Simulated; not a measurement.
Neutral oxygen, configuration [He] 2s2 2p4. Method: non-relativistic Kohn-Sham, PW91, spin-unpolarised, spherical densities, point nucleus; computed with a radial shooting solver on a logarithmic mesh with Libxc functionals.

Local quantities along the radius. ELF = 1/(1 + alpha^2) is the electron localisation function; alpha = (tau - tau_W)/tau_unif compares the Pauli kinetic energy density with that of the uniform gas; -r V(r) is the screened charge that the Kohn-Sham potential presents (atomic units).

| r (bohr) | ELF | alpha | -r V(r) |
|---|---|---|---|
| 0.01177 | 1.000 | 0.003422 | 7.849 |
| 0.01461 | 1.000 | 0.003641 | 7.804 |
| 0.01799 | 1.000 | 0.003920 | 7.750 |
| 0.02233 | 1.000 | 0.004312 | 7.680 |
| 0.02749 | 1.000 | 0.004832 | 7.597 |
| 0.03411 | 1.000 | 0.005597 | 7.490 |
| 0.042 | 1.000 | 0.006675 | 7.365 |
| 0.05171 | 1.000 | 0.008304 | 7.214 |
| 0.06418 | 1.000 | 0.01101 | 7.026 |
| 0.07902 | 1.000 | 0.01544 | 6.811 |
| 0.09807 | 0.999 | 0.02389 | 6.552 |
| 0.1207 | 0.998 | 0.04020 | 6.267 |
| 0.1499 | 0.994 | 0.07813 | 5.935 |
| 0.1845 | 0.972 | 0.1696 | 5.580 |
| 0.229 | 0.841 | 0.4343 | 5.175 |
| 0.2819 | 0.438 | 1.133 | 4.749 |
| 0.3471 | 0.145 | 2.424 | 4.285 |
| 0.4308 | 0.116 | 2.762 | 3.760 |
| 0.5304 | 0.286 | 1.578 | 3.321 |
| 0.6583 | 0.627 | 0.7706 | 2.848 |
| 0.8106 | 0.800 | 0.5006 | 2.361 |
| 1.006 | 0.848 | 0.4230 | 1.870 |
| 1.239 | 0.839 | 0.4375 | 1.454 |
| 1.537 | 0.777 | 0.5353 | 1.103 |
| 1.893 | 0.639 | 0.7516 | 0.8395 |
| 2.33 | 0.410 | 1.200 | 0.6284 |
| 2.892 | 0.173 | 2.185 | 0.4655 |
| 3.561 | 0.053 | 4.239 | 0.4164 |
| 4.419 | 0.011 | 9.327 | 0.4786 |

On this mesh the ELF has minima near r = 0.39 bohr, which separate the shells, and maxima near 1.1 (0.85).

Time and hardware: the calculation behind this took 0.07 s of wall time on one thread (processor not recorded).
